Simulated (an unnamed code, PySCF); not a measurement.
Energy difference R1 + R2 → P1, each structure at its B3LYP-D3(BJ)/def2-TZVP stationary point, reached from a drawn start (curvature not checked).
R1: H2O3S (SMILES O=S(O)O), charge 0, multiplicity 1.
P1, H4O4S (SMILES O.O=S(O)O) (charge 0, multiplicity 1, Z-matrix in Å and degrees):
```
O
S 1 1.4702
O 2 1.6042 1 106.72
H 3 0.9954 2 109.88 1 -28.29
O 2 1.6313 1 105.35 3 -107.28
H 5 0.9732 2 109.61 1 31.83
O 4 1.7579 3 156.65 2 8.62
H 7 0.9625 4 125.57 3 129.88
H 7 0.9748 8 107.64 4 103.24
```
R2: H2O (SMILES O), charge 0, multiplicity 1.

P less R. No zero-point or thermal terms. One arrangement of each flexible species, with no search for the lowest. No counterpoise correction.

Run with the unnamed code (Gaussian orbitals); PySCF for the D3/D4 terms. Each number belongs to the level named beside it.

Problem. What reaction energy does r2SCAN-D3(BJ)/def2-TZVPPD give?

Solution. -0.53 eV

Problem. Predict the reaction energy from BHLYP-D4/def2-TZVPPD.

Solution. -0.52 eV

Problem. What reaction energy does revPBE/def2-TZVPPD give?

Solution. -0.30 eV

The unnamed code is a first-principles code.
